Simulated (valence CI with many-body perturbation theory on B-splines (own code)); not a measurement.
## Rg98+: electric-dipole lines

Level of theory: configuration interaction combined with many-body perturbation theory (CI+MBPT): three valence electrons over a frozen Dirac-Fock core [Ne], radial functions for each j: 11 s, 11 p, 9 d, 7 f, 5 g, 2 h, 1 i, with the one-electron correlation potential Σ1 (screened to all orders), the two-electron term Σ2, the three-electron term Σ3, Breit, model QED; selected single and double excitations, second order for the rest (own B-spline code, finite nucleus).

No measured spectrum was set against this ion. As an estimate, large intervals hold to a few tenths of a per cent, small ones and those within an open d or f shell to about a per cent. The start configuration was taken from a lighter ion of the sequence.

Lines 201 to 243 of 243 in falling wavelength, among levels below 558.91 Ry, chosen from the strongest by gf and those to the six lowest levels. Wavelengths and rates use the calculated energies. Electric multipoles are in the length gauge, E1 and E2 with the static RPA response of the core. Weak lines are less certain than strong ones. Lines between different terms over intervals too small for the method are left out, as are lines whose strength nearly cancels. The highest levels of a list are the least certain.

Levels are named by their leading jj configuration (3d3/2^4 stands for four electrons in 3d with j = 3/2), which in mixed levels can hold well under half, so a name can repeat and another be missing. Letters in brackets count levels of one name in rising energy.

```csv
λ vac (nm),Upper,Lower,A (s⁻¹),S (a.u.) with core polarisation,S without
0.3271,(3s 3p3/2 3d5/2) J=5/2 [a],(3s 3p1/2 3p3/2) J=3/2 [a],5.80e+09,6.01e-07,6.08e-07
0.3267,(3s 3p3/2 3d5/2) J=1/2,(3s 3p1/2 3p3/2) J=3/2 [b],5.29e+11,1.82e-05,1.84e-05
0.3257,(3s 3p3/2 3d5/2) J=7/2 [b],(3s 3p1/2 3p3/2) J=5/2,6.99e+11,9.54e-05,9.64e-05
0.3252,(3s 3p3/2 3d5/2) J=3/2 [a],(3s 3p1/2 3p3/2) J=3/2 [a],3.16e+11,2.14e-05,2.16e-05
0.3248,(3s 3p3/2 3d5/2) J=5/2 [b],(3s 3p1/2 3p3/2) J=3/2 [b],4.92e+11,4.99e-05,5.04e-05
0.3237,(3p1/2 3p3/2 3d3/2) J=5/2 [a],(3s^2 3p3/2) J=3/2,2.51e+10,2.52e-06,2.55e-06
0.3231,(3s 3p3/2 3d5/2) J=3/2 [b],(3s 3p1/2 3p3/2) J=5/2,4.53e+11,3.02e-05,3.05e-05
0.3229,(3s 3p3/2 3d5/2) J=5/2 [b],(3s 3p1/2 3p3/2) J=5/2,1.69e+11,1.69e-05,1.71e-05
0.3223,(3p1/2 3p3/2 3d3/2) J=3/2 [a],(3s^2 3p3/2) J=3/2,1.12e+09,7.42e-08,7.52e-08
0.3210,(3p1/2 3d3/2^2) J=5/2,(3s 3p1/2 3p3/2) J=3/2 [b],9.03e+10,8.85e-06,8.97e-06
0.3204,(3s 3p3/2 3d5/2) J=3/2 [b],(3s 3p1/2 3p3/2) J=3/2 [a],1.14e+10,7.42e-07,7.50e-07
0.3202,(3s 3p3/2 3d5/2) J=5/2 [b],(3s 3p1/2 3p3/2) J=3/2 [a],1.14e+11,1.11e-05,1.13e-05
0.3192,(3p1/2^2 3d3/2) J=3/2,(3s^2 3p1/2) J=1/2,5.38e+10,3.45e-06,3.51e-06
0.3191,(3p1/2 3d3/2^2) J=5/2,(3s 3p1/2 3p3/2) J=5/2,2.06e+10,1.99e-06,2.01e-06
0.3185,(3s 3d3/2^2) J=3/2,(3s^2 3p3/2) J=3/2,1.27e+10,8.11e-07,8.28e-07
0.3180,(3p1/2 3p3/2 3d3/2) J=5/2 [b],(3s^2 3p3/2) J=3/2,1.17e+11,1.11e-05,1.13e-05
0.3174,(3p1/2 3p3/2 3d3/2) J=1/2 [b],(3s^2 3p3/2) J=3/2,2.86e+10,9.04e-07,9.23e-07
0.3165,(3p1/2 3d3/2^2) J=5/2,(3s 3p1/2 3p3/2) J=3/2 [a],1.43e+10,1.34e-06,1.36e-06
0.3151,(3p1/2 3p3/2 3d3/2) J=3/2 [b],(3s^2 3p3/2) J=3/2,2.98e+10,1.84e-06,1.87e-06
0.3145,(3p1/2 3d3/2^2) J=1/2,(3s 3p1/2 3p3/2) J=3/2 [b],1.49e+10,4.57e-07,4.69e-07
0.3142,(3p1/2 3d3/2^2) J=3/2,(3s 3p1/2 3p3/2) J=3/2 [b],6.68e+10,4.09e-06,4.16e-06
0.3132,(3s 3d3/2^2) J=5/2,(3s^2 3p3/2) J=3/2,3.34e+10,3.04e-06,3.07e-06
0.3124,(3p1/2 3d3/2^2) J=3/2,(3s 3p1/2 3p3/2) J=5/2,1.65e+09,9.94e-08,1.00e-07
0.3099,(3p1/2 3d3/2^2) J=3/2,(3s 3p1/2 3p3/2) J=3/2 [a],2.49e+09,1.46e-07,1.47e-07
0.2819,(3p1/2 3p3/2 3d5/2) J=5/2 [a],(3s^2 3p3/2) J=3/2,1.44e+09,9.57e-08,9.69e-08
0.2795,(3p1/2 3p3/2 3d5/2) J=1/2,(3s^2 3p3/2) J=3/2,6.81e+09,1.47e-07,1.48e-07
0.2794,(3s 3d3/2 3d5/2) J=5/2 [a],(3s^2 3p3/2) J=3/2,1.65e+09,1.07e-07,1.09e-07
0.2764,(3s 3d3/2 3d5/2) J=5/2 [b],(3s^2 3p3/2) J=3/2,8.86e+09,5.54e-07,5.61e-07
0.2755,(3s 3d3/2 3d5/2) J=3/2 [b],(3s^2 3p3/2) J=3/2,7.70e+09,3.18e-07,3.21e-07
0.2747,(3s 3d3/2 3d5/2) J=1/2,(3s^2 3p3/2) J=3/2,3.18e+10,6.50e-07,6.57e-07
0.2045,(3p1/2 3p3/2^2) J=3/2,(3s 3p1/2^2) J=1/2,3.59e+09,6.07e-08,6.10e-08
0.2037,(3s 3p3/2 3d3/2) J=3/2 [a],(3s 3p1/2^2) J=1/2,1.06e+10,1.77e-07,1.79e-07
0.2034,(3p1/2 3p3/2^2) J=1/2,(3s 3p1/2^2) J=1/2,4.90e+10,4.07e-07,4.10e-07
0.2032,(3s 3p3/2^2) J=1/2,(3s^2 3p1/2) J=1/2,5.23e+10,4.33e-07,4.36e-07
0.2028,(3s 3p3/2^2) J=3/2,(3s^2 3p1/2) J=1/2,1.88e+10,3.09e-07,3.12e-07
0.2016,(3s 3p3/2 3d3/2) J=3/2 [b],(3s 3p1/2^2) J=1/2,5.76e+09,9.32e-08,9.42e-08
0.1859,(3s 3p3/2 3d5/2) J=1/2,(3s 3p1/2^2) J=1/2,1.21e+10,7.68e-08,7.80e-08
0.1854,(3s 3p3/2 3d5/2) J=3/2 [b],(3s 3p1/2^2) J=1/2,7.62e+09,9.58e-08,9.74e-08
0.1696,(3p1/2 3p3/2 3d5/2) J=1/2,(3s^2 3p1/2) J=1/2,1.13e+10,5.46e-08,5.54e-08
0.1693,(3p1/2 3p3/2 3d5/2) J=3/2 [b],(3s^2 3p1/2) J=1/2,1.60e+10,1.53e-07,1.55e-07
0.1693,(3s 3d3/2 3d5/2) J=3/2 [a],(3s^2 3p1/2) J=1/2,9.28e+09,8.88e-08,8.96e-08
0.1681,(3s 3d3/2 3d5/2) J=3/2 [b],(3s^2 3p1/2) J=1/2,8.02e+10,7.52e-07,7.59e-07
0.1678,(3s 3d3/2 3d5/2) J=1/2,(3s^2 3p1/2) J=1/2,8.90e+10,4.15e-07,4.18e-07
```

Timing: the run behind this took 1.8 min on one thread of Arm Neoverse V1. The host was shared with other jobs, which can slow a run.
